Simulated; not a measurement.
Question: All-electron atom: Db in [Rn] 5f12 6d3 7s2 7p2 (not the ground configuration). All-electron calculation, scalar-relativistic Kohn-Sham, r2SCAN, spin-polarised, spherical densities, finite nucleus; open shells are filled with parallel spins first (spin-orbit coupling, left out, can overturn this in heavy ions); meta-GGA in the generalised Kohn-Sham scheme; Fermi nuclear charge, rms radius 5.96 fm (estimated from 0.836 A^(1/3) + 0.57 fm). Program: a radial shooting solver on a logarithmic mesh with Libxc functionals. Some entries of the table are withheld. Estimate them.

orbital  occ.  eigenvalue (hartree)  <1/r> (bohr^-1)  r(max) (bohr)
1s up       1             -5946.605            159.7       0.006211
1s down     1             -5946.605            159.7       0.006211
2s up       1             -1175.784            37.75        0.03878
2s down     1             -1175.779            37.75        0.03878
2p up       3             -921.5568            28.73        0.03476
2p down     3             -921.5520            28.73        0.03476
3s up       1             -310.3276            13.68         0.1111
3s down     1             -310.3055            13.68         0.1111
3p up       3             -241.5845            11.21         0.1175
3p down     3             -241.5601            11.21         0.1175
3d up       5             -193.8024            10.19        0.09695
3d down     5             -193.7813            10.19        0.09694
4s up       1             -86.02296            5.990         0.2462
4s down     1             -86.01019            5.989         0.2463
4p up       3             -63.65194            5.048         0.2700
4p down     3             -63.64449            5.047         0.2700
4d up       5             -45.35462            4.536         0.2725
4d down     5             -45.34416            4.535         0.2725
4f up       7             -27.49895            4.186         0.2318
4f down     7             -27.47815            4.186         0.2319
5s up       1             -21.26905            2.788         0.4974
5s down     1             -21.20526            2.792         0.4971
5p up       3             -14.02335            2.342         0.5606
5p down     3             -13.94398            2.345         0.5602
5d up       5              -7.55491            1.991         0.6196
5d down     5              -7.46893            1.993         0.6192
6s up       1              -3.71931            1.233          1.014
6s down     1              -3.63380            1.236          1.013
6p up       3              -1.87449           0.9597          1.222
6p down     3              -1.77298           0.9666          1.217
5f up       7                   (1)            1.516         0.7121
5f down     5                   (2)            1.519         0.7119
7s up       1              -0.42852              (3)          2.406
6d up       3                   (4)           0.6363          1.637
7s down     1              -0.32821              (5)          2.452
6d down     0                   (6)           0.6329          1.630
7p up       2              -0.13549           0.3153          3.355
7p down     0              -0.04648           0.3199          3.307

Answer: 
(1) 5f up eigenvalue (hartree): -1.56508
(2) 5f down eigenvalue (hartree): -1.47473
(3) 7s up <1/r> (bohr^-1): 0.4615
(4) 6d up eigenvalue (hartree): -0.39739
(5) 7s down <1/r> (bohr^-1): 0.4486
(6) 6d down eigenvalue (hartree): -0.28322

The run behind this took 0.43 s (wall time) on one thread (processor not recorded).
